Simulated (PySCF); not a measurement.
**Correlation energy of Rn⁺ (radon, charge +1)**

Starting occupation: [Xe] 4f14 5d10 6s2 6p5, 6p1/2 with m_j = +1/2, 6p3/2 with m_j = -3/2, -1/2, +1/2, +3/2. Computed with PySCF 2.14 in x2c-QZVPPall-2c (16s16p12d7f1g, 182 functions), with X2C-1e with screened-nucleus spin-orbit coupling, Gaussian nucleus. Frozen: [Kr] 4d10 4f14; 25 electrons correlated; the 56 highest virtual spinors left out.

MP2 pair energies summed by pair of shells (mhartree):

| pair | energy | share (%) |
| --- | --- | --- |
| 5d3/2-5d5/2 | -135.20 | 17.7 |
| 5d5/2-5d5/2 | -97.73 | 12.8 |
| 5d5/2-6p3/2 | -58.82 | 7.7 |
| 6p3/2-6p3/2 | -50.22 | 6.6 |
| 5d3/2-5d3/2 | -43.11 | 5.6 |
| 5d3/2-6p3/2 | -36.86 | 4.8 |
| 5d5/2-6s1/2 | -35.83 | 4.7 |
| 5d5/2-5p3/2 | -34.42 | 4.5 |
| 6p3/2-6s1/2 | -30.69 | 4.0 |
| 5d3/2-5p3/2 | -24.34 | 3.2 |
| 5d3/2-6s1/2 | -23.56 | 3.1 |
| 6p1/2-6p3/2 | -22.76 | 3.0 |
| 5d5/2-5p1/2 | -18.14 | 2.4 |
| 5d5/2-6p1/2 | -16.14 | 2.1 |
| 5p3/2-5p3/2 | -14.46 | 1.9 |
| 5p1/2-5p3/2 | -13.46 | 1.8 |
| 5d3/2-5p1/2 | -12.46 | 1.6 |
| 5d5/2-5s1/2 | -12.42 | 1.6 |
| 5d3/2-6p1/2 | -10.99 | 1.4 |
| 5p3/2-5s1/2 | -9.27 | 1.2 |
| 6p1/2-6s1/2 | -8.81 | 1.2 |
| 5d3/2-5s1/2 | -8.51 | 1.1 |
| 5p3/2-6s1/2 | -7.76 | 1.0 |
| 5p3/2-6p3/2 | -7.45 | 1.0 |
| 6s1/2-6s1/2 | -6.25 | 0.8 |
| 5p1/2-5s1/2 | -4.95 | 0.6 |
| 5p1/2-5p1/2 | -4.03 | 0.5 |
| 5p1/2-6s1/2 | -3.12 | 0.4 |
| 5p1/2-6p3/2 | -3.10 | 0.4 |
| 5s1/2-5s1/2 | -2.92 | 0.4 |

Total MP2 correlation energy: -764.76 mhartree.

This basis was not built for core-valence correlation, so the inner-shell part is incomplete.

Timing: a run of the PySCF calculation behind this took 3.9 s of wall time on 4 threads of Arm Neoverse V2. The host was shared with other jobs, which can slow a run. Work shared with other runs, such as the integrals, isn't counted.
